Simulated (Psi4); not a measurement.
# MP2, SCS-MP2 and SOS-MP2 from spin components

System: C6H12 (SMILES CC[C@H]1C[C@H]1C), singlet, geometry from GFN2-xTB. Level: MP2/def2-SV(P) (Psi4). Sums are taken with unrounded values, so a last digit can differ.

Psi4 was given this input:
```
memory 2 GB

molecule {
0 1
C    -2.15313292    0.72925337    0.03224440
C    -1.28364797   -0.50948603   -0.16256203
C    -0.05177067   -0.46624225    0.71125229
C     1.18013719   -1.24317696    0.34568618
C     1.20525433    0.25734433    0.31287559
C     1.34610922    0.99047755   -0.99755898
H    -3.04083006    0.67649268   -0.59405829
H    -2.46890444    0.81221304    1.07001431
H    -1.59861333    1.62699371   -0.22864252
H    -1.86403761   -1.40132480    0.09185053
H    -0.99888787   -0.59388604   -1.21186134
H    -0.29654762   -0.42928738    1.76788394
H     1.17786615   -1.76095432   -0.60200301
H     1.72281801   -1.76334903    1.12059699
H     1.74049851    0.74431720    1.12129252
H     0.91923718    1.98990527   -0.92670630
H     2.39980686    1.09045010   -1.25521857
H     0.84989926    0.45940938   -1.80477300
}

set {
  basis def2-sv(p)
  freeze_core true
}

energy('mp2')
print_variables()
```

It gave an SCF energy of -233.966520 Eh, a same-spin correlation energy of -0.186791 Eh and an opposite-spin one of -0.580947 Eh.

Work out the MP2, SCS-MP2 (6/5 and 1/3) and SOS-MP2 (1.3 and 0) correlation and total energies.

MP2: -0.580947 + (-0.186791) = -0.767738 Eh, total -234.734258 Eh, as the program printed. SCS-MP2: 1.2 × (-0.580947) + (-0.186791)/3 = -0.759400 Eh, total -234.725920 Eh. SOS-MP2: 1.3 × (-0.580947) = -0.755230 Eh, total -234.721751 Eh. Opposite spins carry 76 % of the MP2 correlation; same-spin pairs are already kept apart by exchange.
